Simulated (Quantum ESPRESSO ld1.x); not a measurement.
Fm44+, configuration [Kr] 4d10 4f10 (the NIST ground configuration). Calculated with ld1.x of Quantum ESPRESSO 7.5: Dirac Kohn-Sham, PBEsol, spin-unpolarised, spherical densities, point nucleus; open shells are shared between the two j in proportion to 2j + 1.

Spin-orbit splittings of the eigenvalues, e(l+1/2) - e(l-1/2), with zeta = 2 splitting/(2l+1) and mean radii in bohr:

shell  occ.  splitting (eV)  zeta (eV)  <r> j=l-1/2  <r> j=l+1/2
2p        6            5859       3906      0.03948      0.05087
3p        6            1390      926.5       0.1204       0.1405
3d       10           267.4      107.0       0.1205       0.1263
4p        6           404.2      269.5       0.2684       0.3030
4d       10           74.67      29.87       0.2933       0.3027
4f       10           22.16      6.332       0.2784       0.2827

The run behind this took 0.69 s (wall time) on one thread (processor not recorded).
